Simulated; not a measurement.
Question: Species: Fr I. Configuration: [Rn] 7p1 (not the ground configuration). Calculated with a radial shooting solver on a logarithmic mesh with Libxc functionals: Dirac Kohn-Sham, PBEsol, spin-unpolarised, spherical densities, finite nucleus; open shells fill j = l - 1/2 first; Fermi nuclear charge, rms radius 5.6951 fm. Some entries of the table are withheld. Estimate them.

orbital,occ.,eigenvalue (eV),<r> (bohr),<1/r> (bohr^-1)
1s1/2,2,-101068.6,0.01481,111.2
2s1/2,2,-18473.82,0.06150,27.81
2p1/2,2,-17794.34,0.05012,27.78
2p3/2,4,-14887.12,0.05967,21.36
3s1/2,2,-4556.843,0.1599,10.17
3p1/2,2,-4245.549,0.1506,10.09
3p3/2,4,-3585.964,0.1679,8.396
3d3/2,4,-3077.766,0.1453,8.299
3d5/2,6,-2940.250,0.1505,7.940
4s1/2,2,-1102.620,(1),4.344
4p1/2,2,-964.4016,0.3496,4.237
4p3/2,4,-797.4483,0.3851,3.653
4d3/2,4,-573.0687,0.3851,3.466
4d5/2,6,-541.9969,0.3961,3.340
4f5/2,6,(2),0.3945,3.043
4f7/2,8,(3),0.4002,2.996
5s1/2,2,-221.7430,0.7507,1.874
5p1/2,2,(4),0.7891,1.760
5p3/2,4,(5),0.8720,1.546
5d3/2,4,-61.4550,1.017,1.301
5d5/2,6,-56.4817,1.050,1.254
6s1/2,2,-29.5272,1.765,0.7426
6p1/2,2,-16.8317,2.046,0.6337
6p3/2,4,-12.2138,2.331,0.5478
7p1/2,1,-1.3083,7.529,0.1612
7p3/2,0,-1.0990,8.271,0.1452

Answer: 
(1) 4s1/2 <r> (bohr): 0.3502
(2) 4f5/2 eigenvalue (eV): -248.5673
(3) 4f7/2 eigenvalue (eV): -240.9471
(4) 5p1/2 eigenvalue (eV): -170.8696
(5) 5p3/2 eigenvalue (eV): -135.0076

Timing: the calculation behind this took 0.2 s (wall time) on one thread (processor not recorded).
